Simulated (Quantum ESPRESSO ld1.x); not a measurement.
One sound ld1.x (Quantum ESPRESSO 7.5) input for neutral erbium gives E = -13087.236 hartree in 38 iterations:

```
 &input
    zed=68.0,
    iswitch=1,
    rel=1,
    dft='BLYP',
    config='[Xe] 4f12 6s2',
    prefix='ld1',
    max_out_wfc=37,
    file_charge='ld1.rho',
 /
```

Changed or added lines, one case at a time, and what came of them:

- rel=2 lsd=1: refused. The program stops in ld1_readin with "local spin density and spin-orbit not allowed": spin polarisation goes with rel = 0 or 1 alone.
- dft='PBE0': silently wrong. The run ends normally but computes no exact exchange: ld1.x 7.5 accepts the name and uses a semilocal functional in its place (index line 6 4 8 4 0 0 0). The numbers are not those of the hybrid.
- config='[Xe] 4f12 6s2 5g1': refused. The program stops in el_config with "l not found:G": the config string knows s, p, d and f alone.
- lsd=2: refused. The program stops in ld1_readin with "lsd not correct": lsd takes 0 or 1.
- atom='Er': harmless. atom and zed name the same element, and the result equals that of the sound run.
- nspin=1: refused. The program stops in ld1_readin with "reading input namelist": the namelist holds a keyword that &input does not know.
- config='[Xe] 4f12 6s2 6s2': refused. The program stops in el_config with "wavefunction 6S found too many times": a shell may stand twice only as spin up and down (lsd = 1) or as its two j (rel = 2, l > 0), within their capacities.
